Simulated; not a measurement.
Values are calculated unless marked as measured or tabulated.
Species: Rn19+. Configuration: [Kr] 4d10 4f14 5s2 5p4.75 5d0.25 (fractional occupations, a model configuration).

Code: a radial shooting solver on a logarithmic mesh with Libxc functionals. Model: Dirac Kohn-Sham, PBEsol, spin-unpolarised, spherical densities, point nucleus; open shells are shared between the two j in proportion to 2j + 1.

Energy parts (eV):
part                       energy
total                  -639102.15
kinetic                 759227.75
electron-nucleus      -1601514.52
Hartree                 214127.57
exchange-correlation    -10942.95

Orbitals (lengths in bohr, moments of r in powers of bohr; r(max) is where P^2 peaks; r(90%) holds 90 % of the orbital's charge):
orbital     occ.  eigenvalue (eV)   <1/r>    r(max)  r(90%)      <r^2>
1s1/2          2        -98855.98   109.5  0.009116  0.0277  0.0003150
2s1/2          2        -18335.33   27.29   0.05363  0.0984   0.004693
2p1/2          2        -17654.97   27.21   0.03889  0.0857   0.003277
2p3/2          4        -14903.97   21.08   0.04708  0.0982   0.004451
3s1/2          2        -4811.734   9.987    0.1510   0.239    0.03034
3p1/2          2        -4504.179   9.890    0.1403   0.231    0.02744
3p3/2          4        -3881.096   8.278    0.1567   0.255    0.03367
3d3/2          4        -3383.938   8.183    0.1211   0.229    0.02548
3d5/2          6        -3253.342   7.837    0.1256   0.236    0.02715
4s1/2          2        -1458.743   4.274    0.3374   0.509     0.1426
4p1/2          2        -1323.136   4.164    0.3341   0.515     0.1434
4p3/2          4        -1165.071   3.609    0.3665   0.563     0.1723
4d3/2          4        -945.9596   3.427    0.3556   0.577     0.1744
4d5/2          6        -916.2763   3.307    0.3652   0.592     0.1837
4f5/2          6        -629.6086   3.025    0.3157   0.615     0.1831
4f7/2          8        -622.2696   2.980    0.3199   0.623     0.1878
5s1/2          2        -584.4520   1.954    0.7005    1.02     0.5863
5p1/2    1.58333        -531.5210   1.865    0.7212    1.06     0.6295
5p3/2    3.16667        -490.4663   1.685    0.7815    1.14     0.7297
5d3/2        0.1        -408.1194   1.536    0.8333    1.24     0.8498
5d5/2       0.15        -400.8339   1.501    0.8508    1.26     0.8819
6s1/2          0        -315.2673   1.096     1.292    1.76      1.805
5f5/2          0        -303.8894   1.286    0.9565    1.46      1.150
5f7/2          0        -302.2671   1.277    0.9641    1.47      1.166
6p1/2          0        -291.9810   1.049     1.348    1.84      1.963
6p3/2          0        -275.6910  0.9751     1.434    1.94      2.196
6d3/2          0        -238.5789  0.8997     1.561    2.11      2.590
6d5/2          0        -235.4898  0.8850     1.584    2.14      2.660

The highest occupied level is 5d5/2 at -400.83 eV. The density falls to 0.001 e/bohr^3 at r = 1.77 bohr.

Cost: the run behind this needed 0.2 s of wall time on one thread (processor not recorded).
